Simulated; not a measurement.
C₃H₄Zn⁺, that is ZnMe(CCH) with one electron fewer. The state is a doublet with charge 1. Geometry B3LYP-D4/def2-SVP, that of the neutral singlet; atoms count from 1.

Cartesian coordinates in Å:
```
Zn -0.024 -0.020 0.012
C -1.419 -1.154 0.739
H -2.308 -0.563 1.013
H -1.071 -1.679 1.644
H -1.732 -1.916 0.007
C 1.341 1.091 -0.699
C 2.220 1.805 -1.157
H 2.994 2.434 -1.559
```

Question: Estimate the Mulliken populations from the PBE0/def2-TZVP orbitals of the program.

Answer: 
| atom | charge (e) | spin (α − β) | d electrons |
| --- | --- | --- | --- |
| Zn1 | 0.53 | 0.06 | 10.00 |
| C2 | -0.45 | 0.27 | – |
| H3 | 0.20 | 0.00 | – |
| H4 | 0.20 | 0.00 | – |
| H5 | 0.20 | 0.01 | – |
| C6 | -0.26 | 0.31 | – |
| C7 | 0.32 | 0.36 | – |
| H8 | 0.26 | -0.01 | – |
Mulliken values depend strongly on the basis.

Question: Where does the spin sit?

Answer: Summed by element: Zn 0.06, C 0.95, H 0.00, of 1 unpaired in all. Largest on single atoms: C7 0.36, C6 0.31, C2 0.27.

Question: And the Mayer bond orders between heavy atoms (over 0.3)?

Answer: Zn1–C2 0.82 (1.94 Å); Zn1–C6 1.03 (1.90 Å); C6–C7 1.58 (1.22 Å).
